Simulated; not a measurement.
One change: `CCNBN` becomes `NBNC=O`.

PBE0-D4/def2-TZVP geometries, multiplicity 1. Each molecule was computed in one conformer, which needn't be the lowest.

```csv
property,`CCNBN`
LUMO energy (PBE/def2-TZVPP) / eV,0.31
LUMO energy (PBE0/def2-TZVPP) / eV,1.11
HOMO energy (ωB97M-V/def2-TZVPP) / eV,-8.78
size of the dipole moment (B3LYP/def2-TZVPP) / D,1.33
HOMO–LUMO gap (ωB97M-V/def2-TZVPP) / eV,11.16
HOMO energy (PBE0/def2-TZVPP) / eV,-6.46
```

(1) Give the same properties after the change, and the shifts. (An estimate is asked.)

Results:

(1) Computed: 
| property | `NBNC=O` | shift |
| --- | --- | --- |
| LUMO energy (PBE/def2-TZVPP) / eV | -1.22 | -1.53 |
| LUMO energy (PBE0/def2-TZVPP) / eV | -0.16 | -1.27 |
| HOMO energy (ωB97M-V/def2-TZVPP) / eV | -9.95 | -1.17 |
| size of the dipole moment (B3LYP/def2-TZVPP) / D | 4.97 | 3.64 |
| HOMO–LUMO gap (ωB97M-V/def2-TZVPP) / eV | 11.84 | 0.68 |
| HOMO energy (PBE0/def2-TZVPP) / eV | -7.50 | -1.04 |

With PBE0 the HOMO falls by 1.04 eV and the LUMO falls by 1.27 eV, so the gap narrows by about 0.23 eV. PBE moves the HOMO by -0.70 eV and ωB97M-V by -1.17 eV. Dipoles are sizes alone; their direction can turn.

B3LYP here is the variant with VWN-RPA as its local correlation; programs differ in this.

Positive LUMOs are unbound, so they and the gaps depend on the basis.

Wall-clock times of runs on species here (10 to 14 atoms): PBE0-D4/def2-TZVPP single point (2 runs), 2.3 to 5.5 s each on 2 to 4 threads; PBE0-D4/def2-TZVP vibrational analysis, 4.6 min on 2 threads. They ran on Arm Neoverse N1 or Arm Neoverse V2. The hosts were shared, and the program was a development build.
